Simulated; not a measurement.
Ideal-gas functions of `[NH2][GeH2][O]` radical at 500 K and 1 bar, from a frequency run at PBE0-D4/def2-TZVP.

Molar mass 106.65 g/mol, point group C1 (symmetry number 1), electronic degeneracy 2, moments of inertia 31.115, 78.492, 100.911 u Å². Harmonic wavenumbers (cm⁻¹, unscaled): 122, 242, 379, 457, 588, 678, 722, 763, 832, 907, 1574, 2120, 2170, 3593, 3696.

Use S(trans) = R[1.5 ln M + 2.5 ln T − 1.1517]; rotational temperatures θ = 24.2544 K / I; S(rot) = R[ln(√π/σ · √(T³/θAθBθC)) + 1.5]; for each mode x = 1.438777 ν̃/T, S = R[x/(eˣ − 1) − ln(1 − e⁻ˣ)] and H = RT x/(eˣ − 1); 1 cm⁻¹ = 0.0119627 kJ/mol; R = 8.31446 J/(mol·K).

Question: By hand: the entropy, in J/(mol·K).

Answer: Translation 177.8. Rotation: θ = 0.7795, 0.309, 0.2404 K, giving 106.6. Vibration, mode by mode: 17.06, 11.49, 7.99, 6.61, 4.87, 3.96, 3.59, 3.27, 2.79, 2.36, 0.50, 0.13, 0.12, 0.00, 0.00, in all 64.7. Electronic 5.8. Sum 354.9 J/(mol·K).

Question: By hand: H − E and G − E in kJ/mol, counted from the electronic energy.

Answer: Zero-point energy ½ × 18843 × 0.0119627 = 112.7; thermal vibration 18.1; translation, rotation and pV give 4 RT = 16.6. H − E = 147.4 kJ/mol, and G − E = 147.4 − 500 × 354.9/1000 = -30.1 kJ/mol.

Vibration gives 18 % of the entropy, 17.1 J/(mol·K) of it from the mode under 150 cm⁻¹: soft modes count most, and the harmonic formula is weakest for them. The sum counts one conformer and one mirror image; others add a mixing term.

Wall times of runs on this molecule (7 atoms): PBE0-D4/def2-TZVP relaxation, 49 s; PBE0-D4/def2-TZVP vibrational analysis, 72 s. They ran on 4 threads of Arm Neoverse V1. The hosts were shared with other jobs. The program was a development build.
